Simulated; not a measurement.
Results of a calculation; reference values are marked as such.
Ni+, 27 electrons, occupied as [Ar] 3d7 4p2 (not the ground configuration).

Code: a radial shooting solver on a logarithmic mesh with Libxc functionals. Model: non-relativistic Kohn-Sham, PBEsol, spin-polarised, spherical densities, point nucleus; open shells are filled with parallel spins first.

Energy parts (eV):
total: -40974.692
kinetic: 40942.108
electron-nucleus: -97361.655
Hartree: 17101.980
exchange-correlation: -1657.124

Orbitals (lengths in bohr, moments of r in powers of bohr):
orbital  occ.  eigenvalue (eV)   <1/r>      <r>     <r^2>
1s up       1        -8133.448   27.49  0.05487  0.004035
1s down     1        -8133.373   27.49  0.05487  0.004035
2s up       1        -982.3057   5.941   0.2486   0.07288
2s down     1        -980.3655   5.948   0.2483   0.07270
2p up       3        -860.1212   5.902   0.2169   0.05770
2p down     3        -858.6404   5.909   0.2166   0.05752
3s up       1        -128.1956   1.900   0.7449    0.6400
3s down     1        -124.5214   1.892   0.7468    0.6434
3p up       3         -90.8190   1.778   0.7733    0.7040
3p down     3         -87.1700   1.770   0.7762    0.7094
3d up       5         -28.5893   1.452   0.9059     1.055
3d down     2         -24.9725   1.437   0.9189     1.089
4s up       0         -17.3367  0.5521    2.360     6.339
4s down     0         -14.6330  0.5479    2.380     6.461
4p up       2         -10.9205  0.4507    2.851     9.317
4p down     0          -8.3217  0.4420    2.918     9.830
4d up       0          -3.6737  0.2628    4.901     27.95

The highest occupied level is 4p up at -10.920 eV. The configuration is held as typed, so some empty levels lie below it. The density falls to 0.001 e/bohr^3 at r = 4.31 bohr.

The calculation behind this took 0.22 s of wall time on one thread (processor not recorded).
